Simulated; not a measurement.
The numbers below are computed, except where a source is named.
Species: Mc I. Configuration: [Rn] 5f13 6d10 7s2 7p4 (a chosen configuration; the ground configuration is not known). Level of theory: Dirac Kohn-Sham, PBE, spin-unpolarised, spherical densities, finite nucleus; open shells fill j = l - 1/2 first; Fermi nuclear charge, rms radius 6.1 fm (estimated from 0.836 A^(1/3) + 0.57 fm) (a radial shooting solver on a logarithmic mesh with Libxc functionals).

Spin-orbit splittings of the eigenvalues, e(l+1/2) - e(l-1/2), with zeta = 2 splitting/(2l+1) and mean radii in bohr:

shell  occ.  splitting (eV)  zeta (eV)  <r> j=l-1/2  <r> j=l+1/2
2p        6           12650       8432      0.02928      0.04325
3p        6            3072       2048      0.09357       0.1185
3d       10           505.8      202.3       0.1008       0.1074
4p        6           883.3      588.9       0.2133       0.2583
4d       10           138.2      55.28       0.2494       0.2611
4f       14           41.03      11.72       0.2400       0.2454
5p        6           258.5      172.3       0.4349       0.5213
5d       10           36.03      14.41       0.5471       0.5719
5f       13           8.109      2.317       0.6437       0.6583
6p        6           59.42      39.61       0.9056        1.119
6d       10           5.381      2.152        1.375        1.468
7p        4           5.879      3.920        2.404        3.463

Run time: the run behind this took 0.21 s on one thread (processor not recorded).
